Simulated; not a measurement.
Reactions of C$_{4}$H$_{3}$F$_{3}$, SMILES `CC#CC(F)(F)F`.

Program: an electronic-structure code. Geometries: PBE0-D4/def2-TZVP. ΔE: electronic, gas phase. CBS: MP2 limit from def2 TZ/QZ plus the TZ coupled-cluster correction, frozen cores. This one scheme is used for every species. For Ge, Se outer-core shells are correlated without core-valence functions, which leaves a few kJ/mol of doubt a bond. Scalar relativity is left out up to krypton. Each species was taken in one conformer, which may not be the lowest.

Problem. Order these by ΔE at CCSD(T)/CBS, lowest first. (An estimate is asked.)
A. `CC#CC(F)(F)F` + `C[SeH]` → `C[Se]C(F)(F)F` + `C#CC`
B. `CC#CC(F)(F)F` + `[OH][GeH3]` → `CC#C[O][GeH3]` + `FC(F)F`
C. `CC#CC(F)(F)F` + `F[SiH2]N[SiH2]Cl` → `CN([SiH2]F)[SiH2]Cl` + `C#CC(F)(F)F`
D. `CC#CC(F)(F)F` + `CCS(C)(=O)=O` → `CC(C)S(C)(=O)=O` + `C#CC(F)(F)F`
E. `CC#CC(F)(F)F` + H–F → `FC(F)(F)F` + `C#CC`

Solution. E (-0.02 eV), A (+0.12 eV), D (+0.21 eV), B (+0.53 eV), C (+0.72 eV).

Largest T1 diagnostic: 0.014, for `CCS(C)(=O)=O`.

Wall times of runs on species here: PBE0-D4/def2-TZVP vibrational analysis (10 runs), 1.2 s to 2.6 min each. They ran on 2 to 4 threads of various Arm Neoverse and Intel Xeon processors (where recorded). Some shared hosts; development build.
